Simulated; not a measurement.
The mean radii <r> (bohr) of the occupied orbitals of an atom or ion are listed with their occupations. Calculated with a radial shooting solver on a logarithmic mesh with Libxc functionals: non-relativistic Kohn-Sham, PBE, spin-polarised, spherical densities, point nucleus.

orbital  occ.      <r>
1s up       1  0.01279
1s down     1  0.01279
2s up       1  0.05244
2s down     1  0.05243
2p up       3  0.04407
2p down     3  0.04407
3s up       1   0.1208
3s down     1   0.1209
3p up       1   0.1131

Name the element and its charge. Open shells, if any, are filled with parallel spins first.

Answer. Z = 118, oganesson, charge +105: Og105+ in [Ne] 3s2 3p1. The 1s radius gives Z: for a bare nucleus <r> = 1.5/Z, 0.01271 bohr for Z = 118, and screening makes it slightly larger (0.01279 here). The occupations add up to 13, and the charge is Z minus that.

Timing: the calculation behind this needed 0.13 s (wall time) on one thread (processor not recorded).
